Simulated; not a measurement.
Reactions of `O[CH2][GeH2][SiH3]`.

Calculated with an electronic-structure code (gas phase, PBE0-D4/def2-TZVP geometries, no zero-point term in ΔE). CBS: MP2 limit from def2 TZ/QZ plus the TZ coupled-cluster correction, frozen cores. This one scheme is used for every species. DFT in def2-TZVPP. For Ge outer-core shells are correlated without core-valence functions, which leaves a few kJ/mol of doubt a bond. Scalar relativity is left out up to krypton. One conformer a species, not always the lowest.

```csv
reaction,B2PLYP (kJ/mol),HF/CBS(def2) (kJ/mol),r2SCAN-D4 (kJ/mol),CCSD(T)/CBS(def2) (kJ/mol)
`O[CH2][GeH2][SiH3]` + H₂S → `[SiH3][GeH2][CH2]S` + H₂O,-50,-39,-53,-62
`O[CH2][GeH2][SiH3]` + NH₃ → `N[CH2][GeH2][SiH3]` + H₂O,-18,-13,-18,-24
`O[CH2][GeH2][SiH3]` + `BC` → `B[CH2][GeH2][SiH3]` + CH₃OH,-28,-16,-34,-34
`O[CH2][GeH2][SiH3]` + `NCS` → `NCSCO` + `[SiH3][GeH3]`,-15,-13,-22,-12
`O[CH2][GeH2][SiH3]` + `C=N[SiH2]N` → `C=N[SiH2]N[SiH3]` + `O[CH2][GeH3]`,-39,-56,-33,-38
`O[CH2][GeH2][SiH3]` → `O[CH2][GeH3]` + `[SiH2]`,246,225,275,253
`O[CH2][GeH2][SiH3]` → `C[SiH2][O][GeH3]`,-242,-270,-235,-236
`O[CH2][GeH2][SiH3]` + HCl → `[SiH3][GeH2][Cl]` + CH₃OH,-104,-124,-101,-96
`O[CH2][GeH2][SiH3]` + `BO` → `O[BH][GeH2][CH2]O` + SiH₄,27,31,28,27
`O[CH2][GeH2][SiH3]` + `OB(F)S[SiH3]` → `O[B](F)[GeH2][SiH3]` + `OCS[SiH3]`,80,90,76,79
```

Largest T1 diagnostic: 0.014, for `[SiH2]`.

Wall-clock times of runs on species here (2 to 13 atoms): PBE0-D4/def2-TZVPP single point (25 runs), 0.2 to 8.1 s each; CCSD(T)/def2-TZVPP single point (25 runs), 0.25 s to 6.9 min each. They ran on 2 to 4 threads of various AMD EPYC, Arm Neoverse and Intel Xeon processors (where recorded). Some hosts were shared, and the program was a development build.
